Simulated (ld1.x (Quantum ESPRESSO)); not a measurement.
Building the TM potential for astatine (At) (PBEsol, fully relativistic).

| Item | Value |
| --- | --- |
| Element | astatine (At) |
| Generator | ld1.x (Quantum ESPRESSO) 7.5 |
| Type | norm-conserving Troullier–Martins (Kleinman–Bylander form) |
| Functional | PBEsol |
| Relativity | fully relativistic |
| Frozen core | [Xe] 4f14 |
| Valence charge | 17 |
| Reference configuration | 5d10 6s1.5 6p5.5 |
| Partial waves | 6s (bound): rc 1.30 bohr; 5d (bound): rc 1.75 bohr; 6p (bound): rc 1.95 bohr |
| Local potential | the p channel |
| Core correction | none |

Open shells are filled in proportion to 2j + 1 (rel_dist='average').

All-electron outer shells of the reference configuration (PBEsol, scalar-relativistic, ld1.x):

| shell | level (eV) | outermost node (bohr) | outermost maximum (bohr) |
| --- | --- | --- | --- |
| 5s | -187.37 | 0.43 | 0.74 |
| 5p | -117.62 | 0.46 | 0.81 |
| 5d | -40.38 | 0.49 | 0.97 |
| 6s | -19.91 | 0.93 | 1.70 |
| 6p | -7.01 | 1.07 | 2.16 |

Results:

* Cutoffs needed: 140 Ry and 230 Ry (the cutoffs (Ry, on a coarse ladder) from which the occupation-weighted sum of valence levels, in a spherical-Bessel basis at the reference potential, stays within 10 and 1 mRy of its value at 400 Ry)
* Ghost test: no extra level below or beside the all-electron valence levels (s, d3/2, d5/2, p1/2, p3/2, f tested) (spherical-Bessel basis up to 400 Ry, 20 bohr box)
* Largest excitation error: +789 meV (all-electron minus pseudo) for 5d10 6s2 6p2, out of 7 test configurations

The potential misses its own reference levels by up to 2.3 eV, so it is not fit for use.

Generation and tests took about 8.7 s on one core of a shared server CPU.
